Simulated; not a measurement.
Geometry optimisation, RKS B3LYP-D4/6-31G.

Input:

```yaml
crystal:
  periodic: [false, false, false]
  atoms:
    - { symbol: C, position_ang: [-1.2218, -1.6756, -1.8014] }
    - { symbol: Al, position_ang: [-0.3139, -1.0631, -0.1676] }
    - { symbol: Al, position_ang: [-1.2409, -1.6426, 2.059] }
    - { symbol: Si, position_ang: [1.725, 0.2444, -0.3345] }
    - { symbol: Al, position_ang: [1.2975, 2.2369, 0.8296] }
    - { symbol: S, position_ang: [1.3899, 4.2414, -0.2494] }
    - { symbol: H, position_ang: [-2.2717, -1.2126, -1.7986] }
    - { symbol: H, position_ang: [-1.2799, -2.7212, -1.8534] }
    - { symbol: H, position_ang: [-0.7233, -1.2383, -2.6626] }
    - { symbol: H, position_ang: [-0.4434, -1.1466, 3.4088] }
    - { symbol: H, position_ang: [-2.5608, -2.4995, 2.2185] }
    - { symbol: H, position_ang: [2.7968, -0.4878, 0.2862] }
    - { symbol: H, position_ang: [1.8892, 0.5491, -1.7594] }
    - { symbol: H, position_ang: [0.9152, 2.2142, 2.4211] }
    - { symbol: H, position_ang: [2.76062, 4.35857, 0.05401] }
basis:
  gaussian: { orbitals: "6-31G" }
hamiltonian:
  xc: b3lyp
  dispersion: d4
relax:
  f_tol: 0.015
  max_steps: 40
```

Launched with:

```bash
$ dft run input.yaml --threads 2 --pin off --max-ram 3072MiB --backend cpu --events-out ev --progress --plain --runs-dir out
```

Task: Where does it end, and by what steps?

Result: It did not converge within its limit. Limits of this set-up: no polarisation functions. After 39 steps the energy has fallen by 0.932 eV; H15 moved furthest, 2.26 Å.

```tsv
step	energy less start (eV)	largest force component (eV/Å)	accepted
0	0.0000	2.830	yes
2	-0.4668	0.262	yes
4	-0.5245	0.688	yes
6	-0.6933	0.656	yes
8	-0.7783	0.665	yes
10	-0.8126	0.107	yes
12	-0.8184	0.045	yes
14	-0.8212	0.082	yes
16	-0.8243	0.108	yes
18	-0.8266	0.188	yes
20	-0.8301	0.098	yes
22	-0.8321	0.315	no
24	-0.8389	0.131	yes
26	-0.8464	0.260	yes
28	-0.8726	0.087	yes
30	-0.8890	0.298	yes
32	-0.9170	0.166	yes
34	-0.9242	0.074	yes
36	-0.9290	0.110	yes
38	-0.9310	0.026	yes
39	-0.9319	0.022	yes
```

```xyz
15
Properties=species:S:1:pos:R:3
C -1.300 -0.932 -1.755
Al -0.348 -1.124 -0.017
Al -1.182 -2.398 2.071
Si 1.788 0.134 0.174
Al 1.468 2.454 0.891
S 1.453 4.156 -0.618
H -1.660 0.102 -1.868
H -2.163 -1.600 -1.845
H -0.620 -1.128 -2.594
H -2.009 -1.644 3.238
H -0.867 -3.960 2.329
H 2.707 -0.510 1.189
H 2.549 0.157 -1.133
H 1.138 2.988 2.362
H 1.765 3.463 -1.771
```

Run time: 3.3 min on 2 threads of Arm Neoverse V1 (shared host), peak memory 0.26 GiB.
